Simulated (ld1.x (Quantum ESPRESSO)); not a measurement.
# Scattering properties, PAW potential for B

boron, PAW, made with ld1.x (Quantum ESPRESSO) 7.5 (PBE, scalar-relativistic). Core [He], reference 2s2 2p1. Waves: 2s (bound): rcut 1.30, rcutus 1.50 bohr; 2s channel at 2.45 Ry: rcut 1.30, rcutus 1.50 bohr; 2p (bound): rcut 3.50, rcutus 4.00 bohr; 2p channel at 0.3 Ry: rcut 3.50, rcutus 4.00 bohr; 3d channel at -0.15 Ry: rcut 2.55, rcutus 3.50 bohr; 3d channel at 2.6 Ry: rcut 2.55, rcutus 3.50 bohr. Local part: all-electron potential smoothed inside 2.85 bohr (lloc = -1). Core correction: Bessel-smoothed model core inside 0.95 bohr. Augmentation charge: BESSEL, radius 1.05 bohr.

The phase is arctan(r·u′/u) with u = r·R(r), unwrapped; energies in Ry, scanned from -3 to 5 Ry. A pole is an energy at which the radial function vanishes at the test radius. The pseudo phase is shifted by a multiple of π to meet the all-electron one at the reference energy, and phase errors are pseudo minus all-electron; the curves can meet again beyond the range given. Levels narrower than the energy grid can be missing from the lists of poles.

**Question.** For each channel, where are the poles, and over which energies does the pseudopotential scatter like the atom?

**Answer.**

| channel | radius (bohr) | reference energy (Ry) | poles, all-electron | poles, pseudo | unbroken range about the reference energy with phases within 0.05 rad | phase error 1 Ry above the reference energy (rad) |
| --- | --- | --- | --- | --- | --- | --- |
| s | 4.36 | -0.69 | -0.65, 1.29, 4.31 | -0.65, 1.29, 4.31 | the whole range | +0.000 |
| p | 4.36 | -0.27 | -0.18, 1.45, 4.17 | -0.18, 1.18, 4.80 | below 0.5 | -0.079 |
| d | 4.36 | -0.15 | 1.07, 3.28 | 1.06, 3.26 | below 1.9 | -0.006 |

Phases in the d channel:

```csv
E (Ry),all-electron,pseudo
-3.00,1.442,1.442
-2.52,1.431,1.431
-2.04,1.416,1.416
-1.56,1.397,1.396
-1.08,1.366,1.366
-0.60,1.313,1.313
-0.12,1.183,1.183
0.36,0.272,0.264
0.84,-1.431,-1.437
1.32,-1.673,-1.680
1.80,-2.051,-2.077
2.28,-4.313,-4.318
2.76,-4.615,-4.615
3.24,-4.707,-4.710
3.72,-4.776,-4.786
4.20,-4.880,-4.925
4.68,-5.423,-6.370
```

Run time: the calculation behind this took 0.62 s of wall time on one thread (processor not recorded).
